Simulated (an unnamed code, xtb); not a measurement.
**Isomers of C4H5BrN2 in order of energy**

6 gas-phase structures of C4H5BrN2, from a drawn sample of its isomers (lower ones may exist). Each was relaxed with GFN2-xTB:

A. `Cn1ccnc1Br`, a singlet
B. `Cn1ccc(Br)n1`, a singlet
C. `Cc1cnc(Br)[nH]1`, a singlet
D. `Cn1nccc1Br`, a singlet
E. `Cn1cc(Br)cn1`, a singlet
F. `Cn1cnc(Br)c1`, a singlet

Task: Estimate their order in r2SCAN-D4/def2-SVP energy at these geometries, lowest first.

Result: Calculated order at r2SCAN-D4/def2-SVP: C (0.0), A (6.8), F (7.2), B (15.8), D (16.4), E (17.0) kcal/mol. Less than 1 kcal/mol parts A and F; B and D; D and E, so the order within those pairs means little.

Energies above the lowest of each column, in kcal/mol; the last columns are at PBE0-D3(BJ)/def2-SVP geometries (a dash: not run or not comparable):

| structure | GFN2-xTB | HF/STO-3G | r2SCAN-D4/def2-SVP | PBE0-D3(BJ)/def2-SVP | CCSD(T)/def2-SVP + ΔMP2/def2-TZVPP |
| --- | --- | --- | --- | --- | --- |
| C | 0.4 | 0.0 | 0.0 | 0.0 | 0.0 |
| A | 0.0 | 4.6 | 6.8 | 6.9 | 6.1 |
| F | 0.7 | 4.3 | 7.2 | 6.6 | 5.7 |
| B | 11.5 | 11.2 | 15.8 | 16.2 | – |
| D | 11.5 | 12.4 | 16.4 | 16.7 | – |
| E | 12.1 | 12.6 | 17.0 | 17.0 | – |

CCSD(T)/def2-SVP + ΔMP2/def2-TZVPP puts C lowest of those it was run on; GFN2-xTB picks A. CCSD(T)/def2-SVP + ΔMP2/def2-TZVPP orders those it was run on as C (0.0), F (5.7), A (6.1) kcal/mol. Less than 1 kcal/mol parts F and A, so the order within that pair means little. Frequencies (GFN2-xTB) were run for A, C, F alone. ΔMP2 is the change of the MP2 energy from the smaller to the larger basis.

Over these structures GFN2-xTB departs from r2SCAN-D4/def2-SVP by 1.7 kcal/mol on average once a common shift is removed. The r2SCAN-D4/def2-SVP energy: about 3.9 s on a shared host (unnamed code).

Hardware used for the timed runs behind this: 2 threads of Intel Xeon at 2.7 GHz. The machines were shared with other jobs. The unnamed code was a development build.
